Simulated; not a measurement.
Values are calculated unless marked as measured or tabulated.
All-electron atom: Co XXIV in 1s1.75 2s2 3d0.25 (fractional occupations, a model configuration). Code: a radial shooting solver on a logarithmic mesh with Libxc functionals. Model: scalar-relativistic Kohn-Sham, r2SCAN, spin-polarised, spherical densities, finite nucleus; open shells are filled with parallel spins first; meta-GGA in the generalised Kohn-Sham scheme; Fermi nuclear charge, rms radius 3.7875 fm.

Radial electron density D(r) = 4 pi r^2 rho(r):

```
   r/bohr * D(r) (the largest magnitude, 27.7, reaches the edge; | marks zero)
 0.002562 | *
 0.002842 | *
 0.003154 |  *
   0.0035 |  *
 0.003914 |   *
 0.004343 |    *
 0.004819 |     *
 0.005348 |      *
 0.005934 |       *
 0.006637 |         *
 0.007364 |           *
 0.008171 |             *
 0.009067 |               *
  0.01014 |                  *
  0.01125 |                     *
  0.01249 |                        *
  0.01385 |                            *
  0.01537 |                               *
   0.0172 |                                   *
  0.01908 |                                       *
  0.02117 |                                           *
  0.02349 |                                               *
  0.02628 |                                                  *
  0.02916 |                                                    *
  0.03235 |                                                      *
   0.0359 |                                                      *
  0.03983 |                                                     *
  0.04455 |                                                   *
  0.04943 |                                               *
  0.05485 |                                           *
  0.06086 |                                     *
  0.06808 |                               *
  0.07554 |                         *
  0.08382 |                    *
    0.093 |                *
   0.1032 |              *
   0.1154 |             *
   0.1281 |             *
   0.1421 |               *
   0.1577 |                 *
   0.1764 |                  *
   0.1957 |                   *
   0.2172 |                   *
    0.241 |                 *
   0.2674 |              *
   0.2991 |           *
   0.3318 |        *
   0.3682 |     *
   0.4086 |   *
    0.457 | *
   0.5071 |*
   0.5626 |*
   0.6243 |*
   0.6927 *
   0.7748 *
   0.8597 *
    0.954 *
    1.059 *
    1.184 *
    1.314 *
```

D(r) has 2 maxima, at r = 0.0353, 0.199 bohr, and minima at 0.116 bohr, inside which lie 1.81 electrons.

Time and hardware: the run behind this took 0.05 s of wall time on one thread (processor not recorded).
